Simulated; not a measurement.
The gradient vanishes at this geometry of [InHCl3]−.

```xyz
5

In     0.0000    -0.1355     0.0000
Cl     2.5198    -0.1241     0.0000
Cl     0.0000     2.2435     0.0000
Cl    -2.5198    -0.1241     0.0000
H      0.0000    -1.8598     0.0000
```
Charge -1, spin multiplicity 1.

### Question
Minimum or saddle, according to PBE0-D3(BJ)/def2-TZVPD with def2 ECPs, restricted?

### Answer
First-order saddle, 150i cm⁻¹. Harmonic wavenumbers (cm⁻¹): 150i, 119, 142, 212, 246, 276, 320, 680, 1755. The lowest imaginary mode moves mainly H5. Stepping along it and relaxing lowers the energy by 116.1 kJ/mol: the bonds are kept, in a shape that is tetrahedral (that point against this one: Cl–In 2.41 against 2.38/2.52 Å; sorted bond angles differing by up to 73°), and the point group is then C3v (minimum). The finite-difference Hessian keeps the D3 coordination weights fixed.
